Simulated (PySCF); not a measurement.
Compound: Cu(THT)Cl, C4H8ClCuS (singlet state).
Bonds: Cu1–S2, Cu1–Cl15, S2–C3, S2–C6, C3–C4, C4–C5, C5–C6. Hydrogens: H7, H8 on C3; H9, H10 on C4; H11, H12 on C5; H13, H14 on C6.

The closed-shell ground state was solved at several levels (PySCF, density fitting, gas phase, non-relativistic). Isolated species at its PBE0-D3(BJ)/def2-SVP geometry, gas phase.

```csv
level,basis functions,HOMO (eV),LUMO (eV),gap (eV),dipole (D)
PBE/pcSseg-1 (pcSseg-2 on Cu),229,-5.14,-1.44,3.70,7.85
B3LYP/pcSseg-1 (pcSseg-2 on Cu),229,-6.34,-0.70,5.64,8.23
PBE0/pcSseg-1 (pcSseg-2 on Cu),229,-6.62,-0.50,6.12,8.36
```

What might CAM-B3LYP/def2-SVPD (232 basis functions) give for the same quantities?

HOMO -8.15 eV, LUMO 0.15 eV, gap 8.30 eV, dipole 8.57 D.

Over all these levels, which gives the widest orbital gap and which the narrowest?

CAM-B3LYP/def2-SVPD (range-separated hybrid) has the widest, 8.30 eV, and PBE/pcSseg-1 (pcSseg-2 on Cu) (GGA) the narrowest, 3.70 eV. Functional and basis both differ between the two, so the spread mixes both effects.

In the pcSseg-1 (pcSseg-2 on Cu) basis, how does the gap go with the fixed share of exact exchange?

PBE (0 %) 3.70 eV; B3LYP (20 %) 5.64 eV; PBE0 (25 %) 6.12 eV. Each rise in the share widens the gap here.

How far do the dipole and the HOMO energy spread over the levels?

The dipole runs from 7.85 to 8.57 D (mean 8.25 D) and the HOMO from -8.15 to -5.14 eV.

Wall time of the runs with 15 atoms in the input: B3LYP/pcSseg-1 Cu:pcSseg-2 NMR shielding, 1.8 min; PBE0/pcSseg-1 Cu:pcSseg-2 NMR shielding, 2.8 min; PBE/pcSseg-1 Cu:pcSseg-2 NMR shielding, 3.2 min; TDDFT CAM-B3LYP/def2-SVPD, 3.8 min. They ran on one thread of Intel Xeon at 2.5 GHz. Each time covers all that its run computed. The hosts were shared with other jobs.
